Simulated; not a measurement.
`C[O][Ga]([NH2])[Cl]` + H–F → `C[O][Ga]([NH2])[F]` + HCl  (ligand exchange at a Ga–Cl bond)

Isolated molecules relaxed with PBE0-D4/def2-TZVP; ΔE leaves out vibrations. CCSD(T)/CBS is the MP2 limit (def2-TZVPP, def2-QZVPP) plus CCSD(T) − MP2 in def2-TZVPP, frozen cores. This one scheme is used for every species. For Ga outer-core shells are correlated without core-valence functions, which leaves a few kJ/mol of doubt a bond. Scalar relativity is left out up to krypton. One conformer a species, not always the lowest.

`C[O][Ga]([NH2])[Cl]`:

Z-matrix (Å, degrees):
```
C
O 1 1.408
H 1 1.096 2 113.2
H 1 1.095 2 109.6 3 -120.7
H 1 1.095 2 109.6 3 120.7
Ga 2 1.767 1 124.2 3 -0.5
Cl 6 2.139 2 118.5 1 0.2
N 6 1.798 2 120.5 1 -176.6
H 8 1.006 6 121.0 2 -15.6
H 8 1.005 6 121.0 2 -167.4
```

H–F:

Z-matrix (Å, degrees):
```
F
H 1 0.920
```

`C[O][Ga]([NH2])[F]`:

Cartesian coordinates in Å:
```
C -1.428 1.356 -0.194
O -0.870 0.080 -0.418
Ga 0.702 -0.402 0.221
N 1.398 -2.050 0.052
F 1.566 0.805 1.156
H -1.620 1.844 -1.155
H -0.780 2.011 0.399
H -2.382 1.251 0.332
H 1.042 -2.687 -0.640
H 2.372 -2.208 0.247
```

HCl:

Z-matrix (Å, degrees):
```
Cl
H 1 1.279
```

| species | CCSD(T)/CBS(def2) energy (Eh) |
| --- | --- |
| `C[O][Ga]([NH2])[Cl]` | -2554.75471 |
| H–F | -100.39570 |
| `C[O][Ga]([NH2])[F]` | -2194.75401 |
| HCl | -460.38127 |

Problem. Work out ΔE.

Solution. ΔE = (-2194.75401) + (-460.38127) − (-2554.75471) − (-100.39570) = 0.01513 Eh = +0.41 eV.

Largest T1 diagnostic among the species: 0.013.

From PBE to PBE0 (25 % exact exchange), in def2-TZVPP and without D4, ΔE moves by +0.06 eV. The D4 term adds +0.06 eV with B3LYP and +0.04 eV with PBE0; it sums over pairs of atoms, weighted by their polarisabilities, and B3LYP, whose exchange is more repulsive, gets the larger term.

B3LYP here is the variant with VWN-RPA as its local correlation; programs differ in this.

Wall-clock times of runs on species here (2 to 10 atoms): CCSD(T)/def2-QZVPP single point (2 runs), 0.75 to 0.95 s each on 2 threads; PBE0-D4/def2-TZVPP single point (4 runs), 0.15 to 7.5 s each on 2 threads; CCSD(T)/def2-TZVPP single point (4 runs), 0.25 to 9 s each on 2 threads, plus one NVIDIA H100 GPU for 2 of the runs; PBE0-D4/def2-TZVP relaxation (4 runs), 0.65 to 33 s each on 2 threads, plus one NVIDIA H100 GPU for 2 of the runs. The processor was AMD EPYC 7R13 (where recorded). Some hosts and some GPUs were shared, so the times are rough. The program was a development build.
